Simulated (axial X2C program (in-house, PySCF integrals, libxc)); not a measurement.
## Excited states of TsH by EOM-EE-CCSD

Computed with an axial X2C code built on PySCF integrals: two-component X2C with atomic mean-field Coulomb and Gaunt terms, Gaussian nuclei, basis Ts dyall-acv3z, H dyall-av3z with contracted cores.

R = 1.963 Å (near the PBE0 minimum at charge 0 of the determinant lowest at the starting distance; the state shown can have its own minimum elsewhere).

Hartree–Fock spinors of TsH (one of each Kramers pair; a window near the gap, which can cut inner shells):

```csv
ω,occupied,ε (eV),character
1/2,yes,-31.20,"82% Ts s, 8% H p, 5% H s"
1/2,yes,-17.62,"88% Ts p, 6% H s, 3% H p"
1/2,yes,-10.13,"46% H s, 44% Ts p, 4% Ts d"
3/2,yes,-7.20,"89% Ts p, 7% H p, 3% H d"
1/2,no,0.13,"36% H s, 31% Ts p, 26% Ts s"
1/2,no,1.03,96% Ts p
1/2,no,1.30,"64% Ts p, 33% H s"
3/2,no,1.34,99% Ts p
1/2,no,1.84,"37% H s, 34% Ts p, 21% Ts s"
1/2,no,2.20,"38% Ts s, 36% Ts d, 13% Ts p"
```

Vertical excitation energies from the closed-shell determinant state of TsH:

```
 Ω  excitation (eV)   cm⁻¹        hole of the leading pair     particle of the leading pair  weight of the pair (for Ω = 0 its time-reversed partner can hold as much again)  singles weight
 2            2.236  18032              89% Ts pπ, 7% H pπ   27% Ts pσ, 24% Ts sσ, 20% H sσ                                                                             0.96            0.96
 1            2.362  19051              89% Ts pπ, 7% H pπ   27% Ts pσ, 21% Ts sσ, 19% H sσ                                                                             0.95            0.96
0⁻            3.776  30454  48% H sσ, 23% Ts pσ, 20% Ts pπ   30% Ts pσ, 20% H sσ, 14% Ts pπ                                                                             0.48            0.96
 1            3.815  30772  48% H sσ, 23% Ts pσ, 19% Ts pπ   30% Ts pσ, 20% H sσ, 14% Ts pπ                                                                             0.96            0.96
 2            4.297  34656              89% Ts pπ, 7% H pπ   37% Ts sσ, 21% Ts dσ, 19% H sσ                                                                             0.96            0.96
 1            4.506  36344              89% Ts pπ, 7% H pπ   37% Ts sσ, 20% H sσ, 15% Ts dσ                                                                             0.93            0.96
 2            5.313  42856              89% Ts pπ, 7% H pπ  46% Ts pπ, 35% Ts pσ, 11% Ts dσ                                                                             0.97            0.97
 1            5.330  42990              89% Ts pπ, 7% H pπ  44% Ts pπ, 32% Ts pσ, 13% Ts dσ                                                                             0.95            0.97
```

This point took 82 s on 1 thread of Intel(R) Xeon(R) Processor @ 2.30GHz, on a shared host.

Reference electrons by ω block (each with its −ω partner): 1/2: 31, 3/2: 18, 5/2: 8, 7/2: 2. 18 electrons of TsH correlated (inner shells frozen), 88 natural virtual spinors (a truncated set); levels can be off by some tenths of an eV. Roots sought by Ω: (0: 5, 1: 4, 2: 3, 3: 1); the list ends where they run out and leaves out roots under 60 % singles weight. The solver can skip a root, and states that need a further excitation, which the method places far too high, are missing though they may lie low or lowest. T1 of the reference 0.015 (Lee–Taylor). Number of frozen shells: Ts 6 s, 5 p, 3 d, 2 f; H none.
